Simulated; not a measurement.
All-electron atom: Pa V in [Rn] 5f1.

Calculated with a radial shooting solver on a logarithmic mesh with Libxc functionals: Dirac Kohn-Sham, BLYP, spin-unpolarised, spherical densities, point nucleus; open shells fill j = l - 1/2 first.

Energy parts (eV):
| part | energy |
|---|---|
| total | -742894.13 |
| kinetic | 906435.61 |
| electron-nucleus | -1910892.03 |
| Hartree | 274330.99 |
| exchange-correlation | -12768.69 |

Orbitals (lengths in bohr, moments of r in powers of bohr):
orbital  occ.  eigenvalue (eV)   <1/r>  small-component weight
1s1/2       2        -112840.8   120.7                1.24e-01
2s1/2       2        -21016.26   30.41                2.93e-02
2p1/2       2        -20254.86   30.30                2.94e-02
2p3/2       4        -16626.41   22.50                2.49e-02
3s1/2       2        -5312.310   11.07                1.00e-02
3p1/2       2        -4967.446   10.96                9.97e-03
3p3/2       4        -4133.857   8.902                8.66e-03
3d3/2       4        -3587.472   8.806                8.56e-03
3d5/2       6        -3417.473   8.386                8.23e-03
4s1/2       2        -1371.060   4.740                3.62e-03
4p1/2       2        -1216.457   4.625                3.51e-03
4p3/2       4        -1000.328   3.916                3.01e-03
4d3/2       4        -754.0051   3.735                2.80e-03
4d5/2       6        -714.1670   3.588                2.68e-03
4f5/2       6        -390.7550   3.315                2.34e-03
4f7/2       8        -380.4847   3.260                2.29e-03
5s1/2       2        -330.9350   2.093                1.15e-03
5p1/2       2        -271.5283   1.980                1.05e-03
5p3/2       4        -221.0514   1.719                8.85e-04
5d3/2       4        -134.2444   1.497                6.97e-04
5d5/2       6        -126.7635   1.443                6.61e-04
5f5/2       1         -37.9223  0.9468                3.06e-04
5f7/2       0         -37.0744  0.9277                2.95e-04
6s1/2       2         -80.7746  0.8997                2.91e-04
6p1/2       2         -63.1108  0.8060                2.39e-04
6p3/2       4         -53.9643  0.7065                1.93e-04

The highest occupied level is 5f5/2 at -37.922 eV. Summed over all electrons, <r^2> = 47.55 bohr^2, which gives a Langevin (diamagnetic) susceptibility term of -37.7 x 10^-6 cm^3/mol. The density falls to 0.001 e/bohr^3 at r = 3.49 bohr.

Timing: the calculation behind this took 0.26 s of wall time on one thread (processor not recorded).
